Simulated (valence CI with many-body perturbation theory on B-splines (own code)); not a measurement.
Which ion has this spectrum?

A relativistic CI+MBPT calculation for an atom or ion with 33 electrons gives these levels (Ry):

| J | Parity | E | g |
| --- | --- | --- | --- |
| 3/2 | odd | 0.000 | 1.35 |
| 3/2 | odd | 14.221 | 1.46 |
| 3/2 | even | 14.254 | 0.78 |
| 5/2 | odd | 14.705 | 1.19 |
| 1/2 | odd | 15.325 | 0.66 |
| 5/2 | even | 17.964 | 1.20 |
| 5/2 | even | 23.656 | 1.47 |
| 1/2 | even | 25.007 | 2.06 |
| 3/2 | even | 25.153 | 1.18 |
| 5/2 | even | 28.390 | 0.96 |
| 3/2 | even | 28.454 | 0.90 |
| 1/2 | even | 28.462 | 0.19 |
| 7/2 | even | 28.891 | 1.03 |
| 3/2 | odd | 29.634 | 1.31 |

The energies are calculated, and their last digits are not significant.

**Question.** Which is it?
A. Bi50+
B. Rn53+
C. Po51+
D. At52+

**Answer.** D. At52+, ground level (4s^2 4p1/2^2 4p3/2) J=3/2.

Run time: the run behind this took 4 min of wall time on one thread of Arm Neoverse V1. The host was shared, so the time is rough.
